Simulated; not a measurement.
# Redistribution: C3H5Br + C2HF3 → C3H5F + C2HBrF2

Species: C3H5Br (allyl bromide) `C=CCBr`, singlet; C2HF3 (trifluoroethylene) `FC=C(F)F`, singlet; C3H5F (allyl fluoride) `C=CCF`, singlet; C2HBrF2 `F/C=C(\F)Br`, singlet. The partners trade Br for F; both sit on C, so the bond types are kept.

Shapes, held fixed at every level: PBE0-D4/def2-TZVP. Flexible molecules stand in one conformer, not always the lowest. Programs: an electronic-structure code. Electronic energies: no zero-point or thermal term.

Task: Estimate ΔE of this reaction.

Result: The highest level, CCSD(T)/def2-TZVPP, gives ΔE = +24.8 kJ/mol; the levels span +23.6 to +27.4. The column of differences is taken from that level and isn't an error. No measured value is set beside it here. Relativity is left out for Br. Outer-core shells of Br are correlated in most correlated rows, in sets that cover them unevenly.

```csv
level,kind,ΔE (kJ/mol),less CCSD(T)/def2-TZVPP
PBE-D4/def2-TZVPP,GGA,+24.1,-0.7
r2SCAN-D4/def2-TZVPP,meta-GGA,+26.3,+1.5
PBE0-D4/def2-TZVPP,global hybrid,+27.4,+2.6
wB97M-V/def2-TZVPP,range-separated hybrid,+25.1,+0.3
wB97X-V/def2-TZVPP,range-separated hybrid,+23.6,-1.2
MP2/def2-TZVPP,perturbation theory,+25.3,+0.5
CCSD/def2-TZVPP,coupled cluster or CI,+25.5,+0.7
CCSD(T)/def2-TZVPP,coupled cluster or CI,+24.8,0.0
```

Cost: 27 timed runs behind this (inputs of 6 to 9 atoms) took 1.2 s to 4.1 min of wall time each (median 4.7 s), on 1 to 4 threads of AMD EPYC 9R45 (Zen 5) or Intel Xeon Platinum 8488C (where recorded). Some hosts were shared, and the program was a development build.
